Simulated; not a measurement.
**Abstraction of Br: MgBr2 + SnH3 → MgBr + SnH3Br**

Species: MgBr2 `[Br][Mg][Br]`, singlet; SnH3 `[SnH3]`, doublet; MgBr, doublet; SnH3Br `[Br][SnH3]`, singlet. A radical takes Br: the energy is the difference in strength between the Mg–Br bond broken and the Sn–Br bond made.

Shapes, held fixed at every level: PBE0-D4/def2-TZVP. Programs: an electronic-structure code. The zero-point and thermal change to 298 K, harmonic and unscaled (PBE0-D4/def2-TZVP), is +3.1 kJ/mol.

Estimate ΔH(298 K) of this reaction.

The highest level, CCSD(T)/def2-TZVPP, gives ΔH(298 K) = +63.4 kJ/mol; the levels span +53.7 to +73.1. The column of differences is taken from that level and isn't an error. No measured value is set beside it here. Open shells run unrestricted unless RO is named. For atoms past krypton def2 sets carry core potentials with scalar relativity. Relativity is left out for Br unless named. Correlated rows may include outer-core shells of Br, Mg, Sn, which these sets cover unevenly. Core time is wall time times threads, on shared x86 and Arm servers, and rough.

```tsv
level	kind	ΔH(298 K) (kJ/mol)	less CCSD(T)/def2-TZVPP	core time (sum over the molecules)
PBE-D4/def2-TZVPP	GGA	+53.7	-9.7	13 s
B3LYP-D4/def2-TZVPP	global hybrid	+61.8	-1.6	19 s
r2SCAN0-D4/def2-TZVPP	global hybrid	+67.0	+3.6	31 s
wB97M-V/def2-TZVPP	range-separated hybrid	+72.6	+9.2	66 s
B2PLYP/def2-TZVPP	double hybrid	+65.0	+1.6	24 s
MP2/def2-SVP	perturbation theory	+73.1	+9.7	–
CCSD(T)/def2-TZVPP	coupled cluster or CI	+63.4	0.0	70 s
```

Cost: 32 timed runs behind this (inputs of 2 to 5 atoms) took 0.75 to 31 s of wall time each (median 2.8 s), on 2 to 4 threads of Arm Neoverse V1 (where recorded). Among them: PBE-D4/def2-TZVPP single point (4 runs), 1 to 1.9 s each; PBE0-D4/def2-TZVP vibrational analysis (4 runs), 9.5 to 31 s each. Each time covers all that its run computed. Some hosts were shared with other jobs. The program was a development build.
